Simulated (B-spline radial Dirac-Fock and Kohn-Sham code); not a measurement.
## Kohn-Sham estimates against Dirac-Fock for the levels of Cm³⁺

System: the Cm³⁺ ion, configuration [Rn] 5f5 6d2 (an excited configuration).

The density-functional columns are spherical, spin-unpolarised Dirac-Kohn-Sham results without Breit or QED terms: −ε is minus the orbital energy of the initial state and ΔSCF the difference of two total energies. The reference in the last column comes from multi-electron Dirac-Fock with separately optimised hole states, Breit and Lamb-shift corrections added in first order. All numbers are from a radial atomic solver, in eV; a selection of levels is shown. For the 1s level of heavy atoms much of the gap between ΔSCF and the reference is the Breit and QED part, -855.9 eV here; for other levels the error of the functional can be larger.

| level | PBE −ε | PBE ΔSCF | Dirac-Fock |
| --- | --- | --- | --- |
| K (1s) | 128396.8 | 129228.4 | 128276.1 |
| L1 (2s) | 24408.0 | 24568.7 | 24579.1 |
| L2 (2p1/2) | 23602.2 | 23814.7 | 23699.2 |
| L3 (2p3/2) | 18863.4 | 19023.3 | 19017.0 |
| M1 (3s) | 6275.4 | 6324.6 | 6393.6 |
| M2 (3p1/2) | 5901.1 | 5954.9 | 5994.9 |
| M3 (3p3/2) | 4797.1 | 4842.3 | 4895.0 |
| M4 (3d3/2) | 4201.8 | 4256.7 | 4275.0 |
| M5 (3d5/2) | 3983.4 | 4035.5 | 4060.1 |
| N1 (4s) | 1667.6 | 1689.9 | 1739.5 |
| N2 (4p1/2) | 1495.3 | 1517.8 | 1556.9 |
| N3 (4p3/2) | 1201.3 | 1221.4 | 1261.4 |
| N4 (4d3/2) | 926.8 | 947.2 | 972.2 |
| N5 (4d5/2) | 873.5 | 893.3 | 918.7 |
| N6 (4f5/2) | 512.1 | 533.0 | 536.1 |
| N7 (4f7/2) | 497.7 | 518.3 | 522.1 |
| O1 (5s) | 407.2 | 419.0 | 436.7 |
| O2 (5p1/2) | 337.8 | 349.3 | 361.4 |
| O3 (5p3/2) | 264.3 | 274.8 | 288.5 |
| O4 (5d3/2) | 161.9 | 171.7 | 174.7 |
| O5 (5d5/2) | 150.8 | 160.4 | 163.6 |
| O6,7 (5f) | 38.97 | 46.85 | 44.43 |
| P1 (6s) | 86.66 | 93.79 | 96.72 |
| P2 (6p1/2) | 65.18 | 71.89 | 71.36 |
| P3 (6p3/2) | 51.84 | 57.95 | 57.49 |
| P4,5 (6d) | 26.11 | 30.93 | 29.77 |

Values without a named source are computed, but for edge energies of neutral atoms, which are taken from tables.
